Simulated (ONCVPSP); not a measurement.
**curium (Cm), ONCV: configuration errors across variants**

Cm (Z = 96), optimised norm-conserving Vanderbilt (ONCV), made with ONCVPSP 4.0.1 (LDA (Perdew-Wang 92), scalar-relativistic). Core [Xe] 4f14 5d10, reference 5f7 6s2 6p6 6d1 7s1 (charge +1). Waves: 6s+7s: rc 2.55 bohr, ncon 4, nbas 8, qcut 5.9 1/bohr, 2 projectors; 6p: rc 2.80 bohr, ncon 4, nbas 7, qcut 3.9 1/bohr, 2 projectors, debl 1.6 Ha; 6d: rc 2.95 bohr, ncon 4, nbas 8, qcut 4.2 1/bohr, 2 projectors, debl 3.5 Ha; 5f: rc 1.30 bohr, ncon 3, nbas 7, qcut 11.9 1/bohr, 2 projectors, debl 2.8 Ha. Local part: polynomial inside 1.00 bohr (lpopt 4, dvloc0 4 Ha). Core correction: none.

In the p channel the program set the typed energies aside and used -1.198, 0.050 Ha.

All-electron excitation energies from the reference (eV): (1) 5f7 6s2 6p6 6d1 7s2 -7.380; (2) 5f7 6s2 6p6 6d1 7s0 13.140; (3) 5f7 6s2 6p6 6d0 7s0 32.130; (4) 5f7 6s2 6p6 6d0 7s2 -1.964.

2 further variants failed, have other tests or too few solved ones, and are left out.

A true bound ghost makes a file unfit for plane-wave use even where its test errors are small: the radial tests pick states by their node count and pass the ghost by.

Errors AE − PS in meV (a dash: test not solved or not reliable):

| change | (1) | (2) | (3) | (4) | bound ghosts | GHOST(+) flags above zero |
| --- | --- | --- | --- | --- | --- | --- |
| base | +4.0 | -7.6 | -17 | -6.1 | s | p, d |
| d: qcut 4.8 | +4.0 | -7.5 | -18 | -6.6 | s | p, d |
| local potential polynomial inside 1.15 bohr (lpopt 5, dvloc0 6 Ha) | +4.0 | -7.6 | -17 | -6.4 | s | p, d |
| s: ncon 5, nbas 9 | +4.1 | -7.3 | -18 | -4.6 | s | p, d |
| d: nbas 7 | +4.0 | -7.6 | -17 | -6.3 | s | p, d |
| local potential polynomial inside 1.00 bohr (lpopt 4, dvloc0 7 Ha) | +4.0 | -7.5 | -16 | -5.0 | s | p, d |

Task: Give the same row for: p: qcut 3.7.

Result: +4.0, -7.6, -17, -6.2; bound ghosts: s; GHOST(+) flags above zero: p, d.

Time and hardware: 7 timed runs behind this needed 6.2 to 6.4 s of wall time each (median 6.3 s), on one thread (processor not recorded).
